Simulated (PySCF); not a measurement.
Members of one series of related molecules.

All values: PBE0/pcSseg-1 (PySCF) at GFN2-xTB geometries, gas phase, one conformer each.

**Question.** Rank by HOMO energy, highest first.
A. `CSC[C@H]1COCC(=O)[SiH2]1`
B. `CC[C@@H]1[SiH2]C(=O)COC1=O`
C. `CC[C@@H]1CO[SiH2]C(=O)[SiH2]1`
D. `CC[C@H]1[SiH2]OCC(=O)[SiH2]1`

**Answer.** C (-6.14 eV), A (-6.49 eV), D (-6.74 eV), B (-7.22 eV).

**Question.** Rank by the highest IAO charge on any atom, lowest value first.
A. `C1([SiH2]OC[C@H]([SiH2]1)CC)=O`
B. `CC[C@H]1[SiH2]OCC(=O)[SiH2]1`
C. `C=C[C@@H]1COCC(=O)[SiH2]1`
D. `CC[C@H]1COCC(=O)[SiH2]1`

**Answer.** D (+0.658 e), C (+0.682 e), A (+0.948 e), B (+0.995 e).

All values together:

| SMILES | change | formula | μ (D) | HOMO (eV) | LUMO (eV) | lowest IAO charge (e) | highest IAO charge (e) | lowest Hirshfeld charge (e) | highest Hirshfeld charge (e) |
| --- | --- | --- | --- | --- | --- | --- | --- | --- | --- |
| CC[C@H]1COCC(=O)[SiH2]1 | parent | C6H12O2Si | 3.22 | -6.58 | -1.30 | -0.413 (C) | +0.658 (Si) | -0.224 (O) | +0.322 (Si) |
| O=C1[SiH2][C@@H]2CC[C@H]1OC2 | ring closed by a new C-C bond | C6H10O2Si | 3.52 | -6.50 | -1.17 | -0.405 (O) | +0.661 (Si) | -0.226 (O) | +0.318 (Si) |
| CSC[C@H]1COCC(=O)[SiH2]1 | S inserted into a C-C bond | C6H12O2SSi | 1.74 | -6.49 | -1.38 | -0.504 (C) | +0.670 (Si) | -0.226 (O) | +0.315 (Si) |
| CC[C@@H]1[SiH2]C(=O)COC1=O | CH2 replaced by C=O | C6H10O3Si | 3.06 | -7.22 | -1.80 | -0.441 (C) | +0.695 (Si) | -0.244 (O) | +0.344 (Si) |
| CC[C@H]1[SiH2]OCC(=O)[SiH2]1 | C replaced by Si | C5H12O2Si2 | 2.58 | -6.74 | -1.36 | -0.674 (C) | +0.995 (Si) | -0.224 (O) | +0.394 (Si) |
| C=C[C@@H]1COCC(=O)[SiH2]1 | C-C bond made double | C6H10O2Si | 2.73 | -6.68 | -1.41 | -0.396 (C) | +0.682 (Si) | -0.222 (O) | +0.330 (Si) |
| O=C1COC[C@H](C[SiH3])[SiH2]1 | C replaced by Si | C5H12O2Si2 | 3.00 | -6.64 | -1.35 | -0.531 (C) | +0.661 (Si) | -0.223 (O) | +0.321 (Si) |
| CC[C@@H]1CO[SiH2]C(=O)[SiH2]1 | C replaced by Si | C5H12O2Si2 | 3.08 | -6.14 | -1.78 | -0.648 (O) | +0.948 (Si) | -0.227 (O) | +0.389 (Si) |
| O=CC[C@H]1COCC(=O)[SiH2]1 | CH2 replaced by C=O | C6H10O3Si | 5.66 | -6.18 | -1.44 | -0.399 (C/O) | +0.695 (Si) | -0.235 (O) | +0.292 (Si) |
| C/C=C1\COCC(=O)[SiH2]1 | C-C bond made double | C6H10O2Si | 3.33 | -6.54 | -1.31 | -0.431 (C) | +0.679 (Si) | -0.230 (O) | +0.306 (Si) |
| C[C@@H]1COCC(=O)[SiH2]1 | terminal C group replaced by H | C5H10O2Si | 3.08 | -6.60 | -1.30 | -0.416 (C) | +0.671 (Si) | -0.224 (O) | +0.328 (Si) |

Conformers: `[CH3:1][CH2:2][C@H:3]1[CH2:4][O:5][CH2:6][C:7](=[O:8])[SiH2:9]1` with C1–C2–C3–C4 175°, C2–C3–C4–O5 -177°, C3–C4–O5–C6 -83°, C4–O5–C6–C7 64°, O5–C6–C7–O8 154°; `[CH3:1][S:2][CH2:3][C@H:4]1[CH2:5][O:6][CH2:7][C:8](=[O:9])[SiH2:10]1` with C1–S2–C3–C4 79°, S2–C3–C4–C5 66°, C3–C4–C5–O6 103°, C4–C5–O6–C7 85°, C5–O6–C7–C8 -69°, O6–C7–C8–O9 175°; `[CH3:1][CH2:2][C@@H:3]1[SiH2:4][C:5](=[O:6])[CH2:7][O:8][C:9]1=[O:10]` with C1–C2–C3–Si4 -169°, C2–C3–Si4–C5 178°, C3–Si4–C5–O6 -159°, Si4–C5–C7–O8 36°, C5–C7–O8–C9 -56°; `[CH3:1][CH2:2][C@H:3]1[SiH2:4][O:5][CH2:6][C:7](=[O:8])[SiH2:9]1` with C1–C2–C3–Si4 177°, C2–C3–Si4–O5 133°, C3–Si4–O5–C6 50°, Si4–O5–C6–C7 -55°, O5–C6–C7–O8 178°; `[CH2:1]=[CH:2][C@@H:3]1[CH2:4][O:5][CH2:6][C:7](=[O:8])[SiH2:9]1` with C1–C2–C3–C4 -139°, C2–C3–C4–O5 -65°, C3–C4–O5–C6 -83°, C4–O5–C6–C7 65°, O5–C6–C7–O8 154°; `[O:1]=[C:2]1[CH2:3][O:4][CH2:5][C@H:6]([CH2:7][SiH3:8])[SiH2:9]1` with C5–C6–C7–Si8 171°, O1–C2–C3–O4 155°, C2–C3–O4–C5 64°, C3–O4–C5–C6 -83°, O4–C5–C6–C7 -176°; `[CH3:1][CH2:2][C@@H:3]1[CH2:4][O:5][SiH2:6][C:7](=[O:8])[SiH2:9]1` with C1–C2–C3–C4 -175°, C2–C3–C4–O5 171°, C3–C4–O5–Si6 71°, C4–O5–Si6–C7 -45°, O5–Si6–C7–O8 -156°; `[O:1]=[CH:2][CH2:3][C@H:4]1[CH2:5][O:6][CH2:7][C:8](=[O:9])[SiH2:10]1` with O1–C2–C3–C4 19°, C2–C3–C4–C5 -168°, C3–C4–C5–O6 -178°, C4–C5–O6–C7 -84°, C5–O6–C7–C8 60°, O6–C7–C8–O9 165°; `[CH3:1]/[CH:2]=[C:3]1\[CH2:4][O:5][CH2:6][C:7](=[O:8])[SiH2:9]1` with C2–C3–C4–O5 -178°, C3–C4–O5–C6 -74°, C4–O5–C6–C7 74°, O5–C6–C7–O8 179°; `[CH3:1][C@@H:2]1[CH2:3][O:4][CH2:5][C:6](=[O:7])[SiH2:8]1` with C1–C2–C3–O4 177°, C2–C3–O4–C5 81°, C3–O4–C5–C6 -65°, O4–C5–C6–O7 -151°.

**Question.** Give the shifts from the parent, `CC[C@H]1COCC(=O)[SiH2]1`.

**Answer.** 
| SMILES | change in μ (D) | change in HOMO (eV) | change in LUMO (eV) |
| --- | --- | --- | --- |
| O=C1[SiH2][C@@H]2CC[C@H]1OC2 | +0.30 | +0.08 | +0.13 |
| CSC[C@H]1COCC(=O)[SiH2]1 | -1.48 | +0.09 | -0.08 |
| CC[C@@H]1[SiH2]C(=O)COC1=O | -0.16 | -0.64 | -0.50 |
| CC[C@H]1[SiH2]OCC(=O)[SiH2]1 | -0.64 | -0.16 | -0.06 |
| C=C[C@@H]1COCC(=O)[SiH2]1 | -0.49 | -0.10 | -0.11 |
| O=C1COC[C@H](C[SiH3])[SiH2]1 | -0.22 | -0.06 | -0.05 |
| CC[C@@H]1CO[SiH2]C(=O)[SiH2]1 | -0.14 | +0.44 | -0.48 |
| O=CC[C@H]1COCC(=O)[SiH2]1 | +2.44 | +0.40 | -0.14 |
| C/C=C1\COCC(=O)[SiH2]1 | +0.11 | +0.04 | -0.01 |
| C[C@@H]1COCC(=O)[SiH2]1 | -0.14 | -0.02 | 0.00 |

Run times: 11 timed runs behind this (PBE0/pcSseg-1 NMR shielding; inputs of 18 to 22 atoms) took 51 s to 2.3 min of wall time each (median 79 s), on one thread of Arm Neoverse N1 or Arm Neoverse V1. The hosts were shared with other jobs.
